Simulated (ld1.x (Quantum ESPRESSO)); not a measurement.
## Pseudopotential generation for iridium: RRKJ, PBEsol, scalar-relativistic.

ld1.x (Quantum ESPRESSO) 7.5 input, shortened:

```
&input
   title='Ir', zed=77., rel=1, dft='PBESOL', iswitch=3,
   config='[Xe] 4f14 5d7 6s1.75 6p0'
 /
 &inputp
   pseudotype=2, tm=.false., lloc=-1, rcloc=1.05,
   nlcc=.false.
 /
3
6S  1  0   1.75   0.00  2.20  2.20  0.0
5P  2  1   6.00   0.00  1.35  1.35  0.0
5D  3  2   7.00   0.00  1.90  1.90  0.0
 &test
   configts(1)='5p6 5d7 6s1.75 6p0'
 /
```

(1) Does the generator finish with these settings?

## Answers

(1) No. ld1.x (Quantum ESPRESSO) 7.5 stopped with "compute_phi: phi has nodes before r_c": the RRKJ expansion in Bessel functions gave a pseudo-wave with a node inside its radius. Before that it printed "This function has    1 nodes for 0 < r <    2.184".

Time and hardware: the run behind this lasted 0.13 s of wall time on one thread (processor not recorded).
